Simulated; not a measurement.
Born–Oppenheimer molecular dynamics of CH₉BSSi₂ (14 atoms, charge 0, multiplicity 1). It starts from a relaxed structure.

Theory: RKS PBE0-D4/STO-3G.

```json
{"ensemble": "NVE (Milne-controlled integrator)", "time step": "0.5 fs", "steps asked": "480", "starting velocities drawn for": "1000 K", "masses": "H 10 u", "seed": "844593"}
```

First frame:

```xyz
14
Properties=species:S:1:pos:R:3
B -0.814 1.487 1.524
Si -1.355 0.486 -0.052
S -1.227 1.618 -1.854
Si -0.063 -1.373 -0.105
C 1.730 -0.953 -0.443
H 0.069 2.259 1.488
H -1.312 1.300 2.570
H -2.732 0.056 0.040
H 0.039 2.033 -1.617
H -0.533 -2.274 -1.132
H -0.148 -2.073 1.157
H 2.343 -1.858 -0.497
H 2.149 -0.316 0.342
H 1.842 -0.422 -1.394
```

What does the run give?

The run went to its last step.

```json
{
  "steps done": "480",
  "time covered": "240 fs",
  "mean temperature over the second half": "646 K",
  "spread of the potential energy over the second half": "25.7 meV per atom",
  "mean potential energy of the second half above the start": "39.2 meV per atom"
}
```

The conserved energy stayed within 0.0031 meV per atom of its start (net change -0.0025 meV per atom), so the integration is sound. A run of 0.24 ps of so small a system gives no equilibrium averages. Limits of this set-up: minimal basis.

What happens to the structure?

Joined: B1–S3 3.41 → 1.79 Å. Pairs count as bonded within 1.25 times the sum of covalent radii (0.12 Å more for H–H). Another seed would give other details.

How do temperature and energy run in time?


```csv
time (fs),T (K),potential energy less start (eV),conserved less start (meV/atom)
0.0,1000,0.000,0.00
8.0,447,0.858,0.00
16.0,446,0.859,0.00
24.0,520,0.744,0.00
32.0,504,0.769,0.00
40.0,507,0.765,0.00
48.0,515,0.753,0.00
56.0,505,0.767,0.00
64.0,561,0.681,0.00
72.0,420,0.900,0.00
80.0,578,0.655,0.00
88.0,475,0.814,0.00
96.0,351,1.006,0.00
104.0,564,0.676,0.00
112.0,476,0.813,0.00
120.0,608,0.608,0.00
128.0,422,0.897,0.00
136.0,410,0.916,0.00
144.0,574,0.660,0.00
152.0,429,0.886,0.00
160.0,589,0.638,0.00
168.0,542,0.710,0.00
176.0,430,0.885,0.00
184.0,651,0.541,0.00
192.0,684,0.490,0.00
200.0,541,0.712,0.00
208.0,661,0.525,0.00
216.0,837,0.253,0.00
224.0,1301,-0.467,0.00
232.0,1035,-0.055,0.00
240.0,588,0.638,0.00
```

Run time: 17 min on 1 thread of Arm Neoverse V2 (shared host), peak memory 0.1 GiB.
